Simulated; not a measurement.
Q: Isoelectronic series with 36 electrons, all held in the configuration [Kr], which need not be the ground one along the series. All-electron calculation, Dirac Kohn-Sham, PBE, spin-unpolarised, spherical densities, point nucleus. Program: a radial shooting solver on a logarithmic mesh with Libxc functionals. Total energies (hartree) and mean radii <r> (bohr):

| ion | E (hartree) | 4p3/2 | 4p1/2 | 4s1/2 | 3d5/2 |
|---|---|---|---|---|---|
| Bi47+ | -20042.1045 | 0.3581 | 0.3354 | 0.3398 | 0.1560 |
| Pa55+ | -24965.0929 | 0.3154 | 0.2906 | 0.2956 | 0.1390 |
| Es63+ | -30657.7191 | 0.2813 | 0.2540 | 0.2593 | 0.1253 |
| Bh71+ | -37278.5023 | 0.2534 | 0.2232 | 0.2285 | 0.1141 |

Estimate the row of Mc79+.

A: E (hartree) -45097.1160; 4p3/2 0.2302; 4p1/2 0.1962; 4s1/2 0.2015; 3d5/2 0.1046.

Time and hardware: 5 timed runs behind this took 0.12 to 0.13 s of wall time each (median 0.12 s), on one thread (processor not recorded).
